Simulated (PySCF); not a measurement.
**A survey of ²⁹Si NMR shifts**

Theory: geometry: GFN2-xTB, shielding tensors at PBE0/pcSseg-1 (GIAO), in PySCF 2.14.0 with density-fitted response routines (relativity neglected, fast rotation and ring inversion assumed for equivalent nuclei, single conformer, in vacuum).

Shieldings were converted by a linear fit to measured shifts: ²⁹Si: δ = 279.94 − 0.822σ (rms 8.9 ppm, 72 shifts, 25.8 ppm with the 6 outliers that the fit left out vs TMS, solution or neat liquid). A few per cent of atoms miss by over 2 rms, more outside the fitted compound classes.

Give the ²⁹Si shifts of `O=C(O)/C=C/[C@H](Cl)[SiH2][SiH3]`, `CC[Si@@H](C)N(C)C`, `C[SiH2]OCO[SiH3]`, `C[Si](O)(O)O`, `COC[SiH2]O[SiH3]`, `CO[Si@H](C)O[SiH3]`, `CCCOC1=C(C)[Si@H](F)[SiH2]1`, `O=CO[C@@H]1[SiH2][SiH2]C[C@@H]1Cl`, `O=C(O)/C=C\[C@H](Cl)[SiH2][SiH3]`, `CC(=O)[C@@H]1C[SiH2]O[Si@H]1Cl`.

Answers


```json
{"compound": "[O:1]=[C:2]([OH:3])/[CH:4]=[CH:5]/[C@H:6]([Cl:7])[SiH2:8][SiH3:9]", "environment": "Si8: silicon bonded to C, Si, 2 H", "δ (ppm)": "-48.5"}
{"compound": "[O:1]=[C:2]([OH:3])/[CH:4]=[CH:5]/[C@H:6]([Cl:7])[SiH2:8][SiH3:9]", "environment": "Si9: silicon bonded to Si, 3 H", "δ (ppm)": "-104.2"}
{"compound": "CC[Si@@H](C)N(C)C", "environment": "silicon bonded to 2 C, N, H", "δ (ppm)": "-16.6"}
{"compound": "[CH3:1][SiH2:2][O:3][CH2:4][O:5][SiH3:6]", "environment": "Si2: silicon bonded to C, O, 2 H", "δ (ppm)": "-17.9"}
{"compound": "[CH3:1][SiH2:2][O:3][CH2:4][O:5][SiH3:6]", "environment": "Si6: silicon bonded to O, 3 H", "δ (ppm)": "-39.7"}
{"compound": "C[Si](O)(O)O", "environment": "silicon bonded to C, 3 O", "δ (ppm)": "-38.7"}
{"compound": "[CH3:1][O:2][CH2:3][SiH2:4][O:5][SiH3:6]", "environment": "Si4: silicon bonded to C, O, 2 H", "δ (ppm)": "-29.6"}
{"compound": "[CH3:1][O:2][CH2:3][SiH2:4][O:5][SiH3:6]", "environment": "Si6: silicon bonded to O, 3 H", "δ (ppm)": "-39.8"}
{"compound": "[CH3:1][O:2][Si@H:3]([CH3:4])[O:5][SiH3:6]", "environment": "Si3: silicon bonded to C, 2 O, H", "δ (ppm)": "-28.7"}
{"compound": "[CH3:1][O:2][Si@H:3]([CH3:4])[O:5][SiH3:6]", "environment": "Si6: silicon bonded to O, 3 H", "δ (ppm)": "-44.3"}
{"compound": "[CH3:1][CH2:2][CH2:3][O:4][C:5]1=[C:6]([CH3:7])[Si@H:8]([F:9])[SiH2:10]1", "environment": "Si8: silicon bonded to C, F, Si, H, in a 4-membered ring", "δ (ppm)": "-4.6"}
{"compound": "[CH3:1][CH2:2][CH2:3][O:4][C:5]1=[C:6]([CH3:7])[Si@H:8]([F:9])[SiH2:10]1", "environment": "Si10: silicon bonded to C, Si, 2 H, in a 4-membered ring", "δ (ppm)": "-54.8"}
{"compound": "[O:1]=[CH:2][O:3][C@@H:4]1[SiH2:5][SiH2:6][CH2:7][C@@H:8]1[Cl:9]", "environment": "Si6: silicon bonded to C, Si, 2 H, in a 5-membered ring", "δ (ppm)": "-65.1"}
{"compound": "[O:1]=[CH:2][O:3][C@@H:4]1[SiH2:5][SiH2:6][CH2:7][C@@H:8]1[Cl:9]", "environment": "Si5: silicon bonded to C, Si, 2 H, in a 5-membered ring", "δ (ppm)": "-65.6"}
{"compound": "[O:1]=[C:2]([OH:3])/[CH:4]=[CH:5]\\[C@H:6]([Cl:7])[SiH2:8][SiH3:9]", "environment": "Si8: silicon bonded to C, Si, 2 H", "δ (ppm)": "-30.8"}
{"compound": "[O:1]=[C:2]([OH:3])/[CH:4]=[CH:5]\\[C@H:6]([Cl:7])[SiH2:8][SiH3:9]", "environment": "Si9: silicon bonded to Si, 3 H", "δ (ppm)": "-100.3"}
{"compound": "[CH3:1][C:2](=[O:3])[C@@H:4]1[CH2:5][SiH2:6][O:7][Si@H:8]1[Cl:9]", "environment": "Si6: silicon bonded to C, O, 2 H, in a 5-membered ring", "δ (ppm)": "-6.3"}
{"compound": "[CH3:1][C:2](=[O:3])[C@@H:4]1[CH2:5][SiH2:6][O:7][Si@H:8]1[Cl:9]", "environment": "Si8: silicon bonded to C, Cl, O, H, in a 5-membered ring", "δ (ppm)": "-7.9"}
```

Time and hardware: 10 timed runs behind this (PBE0/pcSseg-1 NMR shielding; inputs of 11 to 23 atoms) needed 8.7 s to 1.8 min of wall time each (median 44 s), on one thread of Arm Neoverse N1 or Arm Neoverse V1 (where recorded). Some hosts were shared, so the times are rough.
